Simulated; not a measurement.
Several starts with the same atoms were relaxed. [SiH(OH)2]+. Multiplicity 1 throughout.

The numbers are results of PBE/def2-TZVP, restricted as run, not measurements.

|  | start | first stationary point | final structure | point group | ΔE (kcal/mol) |
|---|---|---|---|---|---|
| A | T-shaped, trans H/O | minimum | same bonds, trigonal planar; against C: sorted bond angles differing by up to 10°; H–O–Si–O torsions 0/180° against 0° | Cs | 0.0 |
| B | pyramidal, angles summing to 284° | minimum | same bonds, trigonal planar; against C: sorted bond angles differing by up to 16°; H–O–Si–O torsions 180° against 0° | C2v | 1.8 |
| C | trigonal planar | minimum | same bonds, trigonal planar | C2v | 0.0 |
| D | T-shaped, trans O/O | minimum | same bonds, trigonal planar; against C: sorted bond angles differing by up to 10°; H–O–Si–O torsions 0/180° against 0° | Cs | 0.0 |

ΔE is the electronic energy of the final structure above the lowest one found. Bonds are judged by distance (1.2 times the sum of covalent radii, 1.32 for bridging hydrogen, 1.5 where pieces are held stiffly; atoms across a flat four-ring of two O, N, S or halogen bridges, and doubly bridged s-block atoms, are not joined). A few starts can't show that the lowest structure is among them.
